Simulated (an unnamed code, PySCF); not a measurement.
Constitutional and geometric isomers with formula C3H6Si. Isolated molecules, 0 K electronic values unless said otherwise. One relaxed conformer stands for each flexible species; it need not be the lowest. Strings in code marks are SMILES. Quantity: electronic energy of isomers of C3H6Si relative to `C1=C[SiH2]C1`. Level 1: PBE-D3(BJ)/def2-TZVP (PySCF). Level 2: frozen-core CCSD(T)/cc-pVTZ // PBE-D3(BJ)/def2-TZVP (unnamed code).

| case | level 1 (kcal/mol) | level 2 (kcal/mol) |
|---|---|---|
| `CC#C[SiH3]` | 8.8 | 5.9 |
| `C=C[SiH]=C` (C–C–Si–C torsion 2°) | 17.8 | withheld |
| `C#CC[SiH3]` | 19.6 | 16.5 |
| `C1=[SiH]CC1` | 21.7 | 24.6 |
| `CC=C=[SiH2]` | 27.9 | 30.2 |
| `C=[Si]1CC1` | 31.2 | 35.4 |
| `[SiH3]C1C=C1` | 39.8 | 41.0 |

Q: Fit level 2 = a + b·x to the 6 complete rows by least squares, with x = level 1 in kcal/mol. Give a, b and the rms residual, and predict the withheld value.

A: Means of the 6 rows: x̄ = 24.833, ȳ = 25.6 kcal/mol. Σ(x − x̄)² = 568.21 and Σ(x − x̄)(y − ȳ) = 673.6, so b = 1.185 and a = ȳ − b·x̄ = -3.83 kcal/mol. The rms residual is 2.15 kcal/mol. At x = 17.8 the line gives 17.3 kcal/mol. The run for `C=C[SiH]=C` (C–C–Si–C torsion 2°) gave 18.7 kcal/mol, so the line is off by 1.4 kcal/mol, within twice the rms residual.

Codes: unnamed code, PySCF.
